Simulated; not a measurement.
Results at the PBE0-D4/def2-TZVP geometry: HOMO–LUMO gap (ωB97M-V/def2-TZVPP) 11.61 eV; HOMO energy (B3LYP/def2-TZVPP) -7.55 eV; size of the dipole moment (PBE/def2-TZVPP) 1.23 D.

Each molecule was computed in one conformer, which needn't be the lowest.

(1) Which molecule gave them?
A. `C=[C]([GaH2])[GaH][F]`
B. `OC[SiH2]Br`
C. `C1[SiH2]O[SiH2]1`
D. `C=C=C(C)BCl`

## Answers

(1) B. The others give `C=[C]([GaH2])[GaH][F]`: 9.23, -7.36, 1.78; `C=C=C(C)BCl`: 10.28, -7.61, 1.90; `C1[SiH2]O[SiH2]1`: 11.68, -8.05, 1.59.

B3LYP here is the variant with VWN-RPA as its local correlation; programs differ in this.

Wall times of runs on species here: PBE0-D4/def2-TZVP vibrational analysis (4 runs), 59 s to 4 min each. They ran on 2 to 4 threads of various AMD EPYC and Arm Neoverse processors (where recorded), plus one NVIDIA H100 GPU for one of the runs. Some shared hosts and GPUs; development build.
